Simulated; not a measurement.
Reactions of `BO[C](=O)[GeH3]`.

Computed with an electronic-structure code on PBE0-D4/def2-TZVP structures; ΔE is electronic, products minus reactants. CBS: MP2 limit from def2 TZ/QZ plus the TZ coupled-cluster correction, frozen cores. This one scheme is used for every species. Functionals use def2-TZVPP. B3LYP here is the variant with VWN-RPA as its local correlation; programs differ in this. For Ge outer-core shells are correlated without core-valence functions, which leaves a few kJ/mol of doubt a bond. Scalar relativity is left out up to krypton. Each species was taken in one conformer, which may not be the lowest.

```json
{"reaction": "`BO[C](=O)[GeH3]` + `N#CO` → `BOC#N` + `O=[C](O)[GeH3]`", "ωB97M-V (eV)": "-0.18", "CCSD/CBS(def2) (eV)": "-0.19", "r2SCAN-D4 (eV)": "-0.20", "B3LYP-D4 (eV)": "-0.20"}
{"reaction": "`BO[C](=O)[GeH3]` + `N[SiH2]CO` → `BN[SiH2]CO` + `O=[C](O)[GeH3]`", "ωB97M-V (eV)": "-0.29", "CCSD/CBS(def2) (eV)": "-0.26", "r2SCAN-D4 (eV)": "-0.31", "B3LYP-D4 (eV)": "-0.29"}
{"reaction": "`BO[C](=O)[GeH3]` + `NB(O)Cl` → `BOB(N)Cl` + `O=[C](O)[GeH3]`", "ωB97M-V (eV)": "-0.14", "CCSD/CBS(def2) (eV)": "-0.12", "r2SCAN-D4 (eV)": "-0.16", "B3LYP-D4 (eV)": "-0.15"}
{"reaction": "`BO[C](=O)[GeH3]` + `B[SiH2]O` → `B[SiH](B)O` + `O=[C](O)[GeH3]`", "ωB97M-V (eV)": "1.33", "CCSD/CBS(def2) (eV)": "1.32", "r2SCAN-D4 (eV)": "1.22", "B3LYP-D4 (eV)": "1.31"}
{"reaction": "`BO[C](=O)[GeH3]` + `OCF` → `BOCF` + `O=[C](O)[GeH3]`", "ωB97M-V (eV)": "-0.31", "CCSD/CBS(def2) (eV)": "-0.27", "r2SCAN-D4 (eV)": "-0.32", "B3LYP-D4 (eV)": "-0.30"}
```

Q: Give the CCSD(T)/CBS values in the same order. (Estimate.)

A: The calculation gave: -0.19, -0.27, -0.12, 1.32, -0.28 eV.

Largest T1 diagnostic: 0.016, for `BOC#N`.

Wall times of runs on species here (4 to 13 atoms): PBE0-D4/def2-TZVPP single point (12 runs), 0.9 to 5.5 s each; r2SCAN-D4/def2-TZVPP single point (12 runs), 1.6 to 9 s each; PBE0-D4/def2-TZVP relaxation (12 runs), 6.5 s to 2.2 min each; PBE0-D4/def2-TZVP vibrational analysis (11 runs), 22 s to 3.1 min each. They ran on 2 to 4 threads of various AMD EPYC, Arm Neoverse and Intel Xeon processors (where recorded). Some hosts were shared, so the times are rough. The program was a development build.
